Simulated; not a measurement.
Ga+, configuration [Ar] 3d10 4s2 (the NIST ground configuration). Calculated with a radial shooting solver on a logarithmic mesh with Libxc functionals: Dirac Kohn-Sham, PBE, spin-unpolarised, spherical densities, point nucleus.

Radial electron density D(r) = 4 pi r^2 rho(r):

```
   r/bohr * D(r) (the largest magnitude, 43.9, reaches the edge; | marks zero)
 0.003224 |  *
 0.003723 |   *
 0.004265 |    *
 0.004887 |     *
 0.005599 |       *
 0.006466 |         *
 0.007408 |           *
 0.008487 |              *
 0.009802 |                 *
  0.01123 |                     *
  0.01287 |                         *
  0.01474 |                             *
  0.01702 |                                 *
   0.0195 |                                     *
  0.02234 |                                         *
   0.0256 |                                            *
  0.02956 |                                              *
  0.03387 |                                               *
   0.0388 |                                              *
  0.04446 |                                            *
  0.05134 |                                          *
  0.05882 |                                       *
  0.06739 |                                      *
  0.07783 |                                      *
  0.08917 |                                        *
   0.1022 |                                            *
    0.117 |                                                *
   0.1352 |                                                     *
   0.1549 |                                                      *
   0.1774 |                                                    *
   0.2033 |                                              *
   0.2348 |                                      *
    0.269 |                               *
   0.3081 |                          *
   0.3559 |                         *
   0.4077 |                            *
   0.4671 |                               *
   0.5351 |                                *
    0.618 |                               *
   0.7081 |                           *
   0.8112 |                     *
   0.9294 |               *
    1.073 |          *
     1.23 |      *
    1.409 |    *
    1.614 |  *
    1.864 | *
    2.136 | *
    2.447 |*
    2.826 |*
    3.237 *
    3.709 *
    4.249 *
    4.908 *
    5.623 *
    6.442 *
     7.38 *
```

D(r) has 3 maxima, at r = 0.0339, 0.154, 0.544 bohr, and minima at 0.0724, 0.342 bohr, inside which lie 2.10, 10.94 electrons.

The calculation behind this needed 0.11 s of wall time on one thread (processor not recorded).
